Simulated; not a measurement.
# Molecular dynamics of Al₁₆HCl

input.yaml

```yaml
crystal:
  lattice:
    - [8.1, 0.0, 0.0]
    - [0.0, 5.727565, 0.0]
    - [0.0, 0.0, 19.295674]
  atoms:
    - { symbol: Al, position: [0.25, 0.25, 0.0518251] }
    - { symbol: Al, position: [0.75, 0.25, 0.0518251] }
    - { symbol: Al, position: [0.25, 0.75, 0.0518251] }
    - { symbol: Al, position: [0.75, 0.75, 0.0518251] }
    - { symbol: Al, position: [0.0, 0.0, 0.126033] }
    - { symbol: Al, position: [0.5, 0.0, 0.126033] }
    - { symbol: Al, position: [0.0, 0.5, 0.126033] }
    - { symbol: Al, position: [0.5, 0.5, 0.126033] }
    - { symbol: Al, position: [0.25, 0.25, 0.2002409] }
    - { symbol: Al, position: [0.75, 0.25, 0.2002409] }
    - { symbol: Al, position: [0.25, 0.75, 0.2002409] }
    - { symbol: Al, position: [0.75, 0.75, 0.2002409] }
    - { symbol: Al, position: [0.0, 0.0, 0.2744488] }
    - { symbol: Al, position: [0.5, 0.0, 0.2744488] }
    - { symbol: Al, position: [0.0, 0.5, 0.2744488] }
    - { symbol: Al, position: [0.5, 0.5, 0.2744488] }
    - { symbol: Cl, position: [0.8404393, 0.8122543, 0.5249271] }
    - { symbol: H, position: [0.7115188, 0.9154762, 0.5482484] }
basis:
  ecutwfc: 420.0
kpoints:
  mp_grid: { grid: [2, 3, 1] }
hamiltonian:
  xc: pbe
  dispersion: d3bj
scf:
  occupations: { method: fermi_dirac, width: 0.05 }
  lower_state_search: "off"
md:
  timestep: 0.5
  n_steps: 260
  ensemble: nve
  initial_velocities: zero
  seed: 424906
  initial_site_velocities:
    - { site: 16, velocity: [0.009353, 0.0, -0.011146] }
    - { site: 17, velocity: [0.009353, 0.0, -0.011146] }
  constraints: [{ sites: [0, 1, 2, 3] }]
```

Launched with:

```bash
$ dft run input.yaml --threads 1 --pin off --max-ram 3072MiB --backend cpu --events-out ev --progress --plain --runs-dir out
```

It starts from an unrelaxed structure (largest force component 0.46 eV/Å).

Output, in part (step lines):

```
md step     0: t =     0.00 fs  T =   221.0 K  F+E_penalty+E_count = -9693.81115927 eV  E_kin = 0.399988 eV  conserved = -9693.41117135 eV  (9 SCF iters)
md step     1: t =     0.50 fs  T =   221.2 K  F+E_penalty+E_count = -9693.81146010 eV  E_kin = 0.400287 eV  conserved = -9693.41117263 eV  (5 SCF iters)
md step     2: t =     1.00 fs  T =   221.5 K  F+E_penalty+E_count = -9693.81194369 eV  E_kin = 0.400768 eV  conserved = -9693.41117604 eV  (5 SCF iters)
md step     3: t =     1.50 fs  T =   221.8 K  F+E_penalty+E_count = -9693.81255902 eV  E_kin = 0.401379 eV  conserved = -9693.41118049 eV  (5 SCF iters)
md step     4: t =     2.00 fs  T =   222.2 K  F+E_penalty+E_count = -9693.81323880 eV  E_kin = 0.402054 eV  conserved = -9693.41118466 eV  (5 SCF iters)
md step     5: t =     2.50 fs  T =   222.5 K  F+E_penalty+E_count = -9693.81391982 eV  E_kin = 0.402733 eV  conserved = -9693.41118730 eV  (3 SCF iters)
md step     6: t =     3.00 fs  T =   222.9 K  F+E_penalty+E_count = -9693.81456151 eV  E_kin = 0.403374 eV  conserved = -9693.41118768 eV  (2 SCF iters)
md step     7: t =     3.50 fs  T =   223.2 K  F+E_penalty+E_count = -9693.81515710 eV  E_kin = 0.403971 eV  conserved = -9693.41118588 eV  (3 SCF iters)
[... lines left out ...]
md step   259: t =   129.50 fs  T =   327.4 K  F+E_penalty+E_count = -9694.00367593 eV  E_kin = 0.592494 eV  conserved = -9693.41118175 eV  (2 SCF iters)
md step   260: t =   130.00 fs  T =   324.9 K  F+E_penalty+E_count = -9693.99907968 eV  E_kin = 0.587898 eV  conserved = -9693.41118194 eV  (6 SCF iters)
```

The steps, from the saved trajectory:

```csv
time (fs),T (K),potential energy less start (eV),conserved less start (meV/atom)
0.0,221,0.000,0.00
4.0,224,-0.005,0.00
8.0,228,-0.013,0.00
12.0,235,-0.026,0.00
16.0,245,-0.043,0.00
20.0,256,-0.064,0.00
24.0,268,-0.086,0.00
28.0,282,-0.110,0.00
32.0,296,-0.135,0.00
36.0,309,-0.159,0.00
40.0,322,-0.182,0.00
44.0,334,-0.204,0.00
48.0,344,-0.222,0.00
52.0,352,-0.237,0.00
56.0,359,-0.250,0.00
60.0,364,-0.260,0.00
64.0,368,-0.266,0.00
68.0,372,-0.274,0.00
72.0,377,-0.282,0.00
76.0,383,-0.292,0.00
80.0,390,-0.306,0.00
84.0,400,-0.323,0.00
88.0,409,-0.341,0.00
92.0,419,-0.358,0.00
96.0,426,-0.371,0.00
100.0,430,-0.378,0.00
104.0,429,-0.376,0.00
108.0,423,-0.366,0.00
112.0,412,-0.346,0.00
116.0,397,-0.318,0.00
120.0,378,-0.283,0.00
124.0,357,-0.246,0.00
128.0,335,-0.206,0.00
```

The run went to its last step. The conserved energy stayed within 0.0015 meV per atom of its start (net change -0.00061 meV per atom), so the integration is sound. A run of 0.13 ps of so small a system gives no equilibrium averages. Limits of this set-up: coarse k mesh, thin slab, slab without dipole correction.

Mean squared displacements from the first frame to the last: Al 0.10 Å², Cl 3.77 Å², H 7.65 Å².

Last frame:

```xyz
18
Lattice="8.1000 0.0000 0.0000 0.0000 5.7276 0.0000 0.0000 0.0000 19.2957" Properties=species:S:1:pos:R:3
Al 2.025 1.432 1.000
Al 6.075 1.432 1.000
Al 2.025 4.296 1.000
Al 6.075 4.296 1.000
Al 0.000 0.001 2.087
Al 4.050 0.001 2.082
Al 0.000 2.862 2.086
Al 4.050 2.864 2.081
Al 2.022 1.432 3.576
Al 6.077 1.432 3.573
Al 2.023 4.295 3.579
Al 6.077 4.295 3.576
Al 0.000 0.003 4.875
Al 4.050 0.000 4.870
Al -0.001 2.859 4.874
Al 4.051 2.864 4.869
Cl 8.011 4.640 8.605
H 7.409 5.768 8.418
```

Run time: 37 min on 1 thread of Arm Neoverse V1 (shared host), peak memory 0.92 GiB.
